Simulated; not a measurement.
A set of 12 reactions (substitution), with CCSD(T)/CBS values in kJ/mol:

```
                                                                               reaction     ΔE
  `BO[SiH](C)F` + `C[N]=[Mo](=[O])([OH])[F]` → `C[N]=[Mo](=[O])([F])[O]C` + `BO[SiH2]F`  101.2
                       `CC(C)=C(C)C` + `[SH][SnH2][Cl]` → `C[S][SnH2][Cl]` + `CC=C(C)C`   -0.3
                                                      `OCCCF` + `NBF` → `OCNBF` + `CCF`   16.7
                       `CC#CC` + `[OH][SnH]([OH])[Br]` → `C[O][SnH]([OH])[Br]` + `C#CC`   76.3
                                                      `C=NCS` + CH₃NH₂ → `CNCS` + `C=N`   12.0
                        `C[Si](F)(S)S` + `C[NH][AlH2]` → `C[N](C)[AlH2]` + `F[SiH](S)S`   85.5
                                  `COC(=O)C(F)(F)F` + `C#CO` → `C#COC(=O)OC` + `FC(F)F`  -19.1
`[CH3][SnH]([F])[Br]` + `[F][AlH][NH][SiH3]` → `C[N]([SiH3])[AlH][F]` + `[F][SnH2][Br]`   95.8
                         `CO[SiH](C)S` + `[SH][Mg][Cl]` → `C[S][Mg][Cl]` + `C[SiH](O)S`  -24.8
                                     `C#C[SiH2]N` + `FB[SeH]` → `C#C[Se]BF` + `N[SiH3]`   88.8
                                       `F[CH2][SnH2][SH]` + HBr → `FCBr` + `[SH][SnH3]`   24.2
                                `CN(C=N)C=O` + `N=C[SiH3]` → `O=C/N=C\[SiH3]` + `CNC=N`   40.1
```

Gas-phase electronic energies from the program, PBE0-D4/def2-TZVP geometries. CCSD(T)/CBS is the MP2 limit (def2-TZVPP, def2-QZVPP) plus CCSD(T) − MP2 in def2-TZVPP, frozen cores. This one scheme is used for every species. DFT in def2-TZVPP. B3LYP here is the variant with VWN-RPA as its local correlation; programs differ in this. Elements past krypton have def2 core potentials. For Br, Mg, Mo, Se, Sn outer-core shells are correlated without core-valence functions, which leaves a few kJ/mol of doubt a bond. Scalar relativity is left out up to krypton. Each species was taken in one conformer, which may not be the lowest.

Question: Give the mean, mean absolute and largest difference (level minus CCSD(T)/CBS, kJ/mol) for: PBE-D4, ωB97X-V, ωB97M-V, B2PLYP, PBE, PBE0, B3LYP, HF/def2-TZVPP, CCSD/def2-TZVPP, MP2/def2-QZVPP, SCS-MP2/def2-QZVPP, HF/CBS(def2), MP2/CBS(def2), CCSD/CBS(def2). (Estimate.)

Answer: the program gave:
```json
{"level": "PBE-D4", "mean": "-2.8", "mean absolute": "4.4", "largest": "-11.2"}
{"level": "ωB97X-V", "mean": "-2.1", "mean absolute": "3.4", "largest": "-10.9"}
{"level": "ωB97M-V", "mean": "-0.3", "mean absolute": "2.9", "largest": "-7.9"}
{"level": "B2PLYP", "mean": "-2.3", "mean absolute": "3.5", "largest": "-7.7"}
{"level": "PBE", "mean": "-2.9", "mean absolute": "4.9", "largest": "-10.9"}
{"level": "PBE0", "mean": "-1.7", "mean absolute": "4.1", "largest": "-10.6"}
{"level": "B3LYP", "mean": "-3.2", "mean absolute": "4.8", "largest": "-10.1"}
{"level": "HF/def2-TZVPP", "mean": "-4.7", "mean absolute": "7.2", "largest": "-14.9"}
{"level": "CCSD/def2-TZVPP", "mean": "-1.1", "mean absolute": "2.7", "largest": "-5.3"}
{"level": "MP2/def2-QZVPP", "mean": "0.6", "mean absolute": "2.6", "largest": "6.2"}
{"level": "SCS-MP2/def2-QZVPP", "mean": "-1.5", "mean absolute": "2.2", "largest": "-5.1"}
{"level": "HF/CBS(def2)", "mean": "-4.9", "mean absolute": "7.5", "largest": "-14.9"}
{"level": "MP2/CBS(def2)", "mean": "1.2", "mean absolute": "3.1", "largest": "6.7"}
{"level": "CCSD/CBS(def2)", "mean": "0.2", "mean absolute": "0.7", "largest": "1.7"}
```

The largest T1 diagnostic in the set is 0.022, for `C[N]=[Mo](=[O])([OH])[F]` (customary mark 0.02).

CCSD(T)/CBS is a level of theory with its own doubt, and the functionals carry their triple-zeta basis error, so these figures describe this set and don't rank the functionals.

Wall-clock times of runs on species here (2 to 18 atoms): PBE-D4/def2-TZVPP single point (48 runs), 0.45 to 11 s each on 2 to 8 threads, plus one NVIDIA H100 GPU for 4 of the runs; B97M-V/def2-TZVPP single point (40 runs), 1.1 to 18 s each on 2 to 8 threads, plus one NVIDIA H100 GPU for 3 of the runs; wB97M-V/def2-TZVPP single point (48 runs), 1.5 to 24 s each on 2 to 8 threads, plus one NVIDIA H100 GPU for 4 of the runs; MP2/def2-QZVPP single point (39 runs), 2.6 to 45 s each on 2 to 8 threads, plus one NVIDIA H100 GPU for 7 of the runs; CCSD(T)/def2-QZVPP single point (8 runs), 6.5 s to 2.8 min each on 2 to 4 threads, plus one NVIDIA H100 GPU for 2 of the runs; PBE0-D4/def2-TZVP vibrational analysis (39 runs), 3.5 s to 5.9 min each on 2 to 8 threads, plus one NVIDIA H100 GPU for 3 of the runs. They ran on various AMD EPYC, Arm Neoverse and Intel Xeon processors (where recorded). Some hosts and some GPUs were shared, and the program was a development build.
